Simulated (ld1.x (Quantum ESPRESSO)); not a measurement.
## arsenic: excitation energies, all-electron against TM

* Element: arsenic
* Generator: ld1.x (Quantum ESPRESSO) 7.5
* Type: norm-conserving Troullier–Martins (Kleinman–Bylander form)
* Functional: PBE
* Relativity: scalar-relativistic
* Frozen core: [Ar]
* Valence charge: 15
* Reference configuration: 3d10 4s2 4p3
* Partial waves: 4s (bound): rc 1.30 bohr; 4p (bound): rc 2.15 bohr; 3d (bound): rc 0.95 bohr
* Local potential: all-electron potential smoothed inside 1.55 bohr (lloc = -1)
* Core correction: Bessel-smoothed model core, default radius (core density twice the valence density)

Energies are relative to the spin-unpolarised reference configuration 3d10 4s2 4p3; without spin polarisation the order of configurations can differ from experiment.

```
valence configuration  charge  ΔE all-electron (eV)  error AE − PS (meV)
         3d10 4s2 4p2      +1                 9.149                 +1.0
         3d10 4s2 4p1      +2                27.067                 +6.5
         3d10 4s2 4p0      +3                54.770                  +10
         3d10 4s1 4p3      +1                19.256                 +6.6
         3d10 4s0 4p5       0                19.056                 +1.8
          3d9 4s2 4p3      +1                50.830                 -347
       3d10 4s2 4p3.3    -0.3                -1.234                 +0.3
```

Levels in the configuration 3d10 4s2 4p3.3:

```tsv
level	all-electron (eV)	pseudo (eV)
3d	-38.162	-38.180
4s	-12.166	-12.168
4p	-3.061	-3.062
```

Timing: the calculation behind this took 1.6 s (wall time) on one thread (processor not recorded).
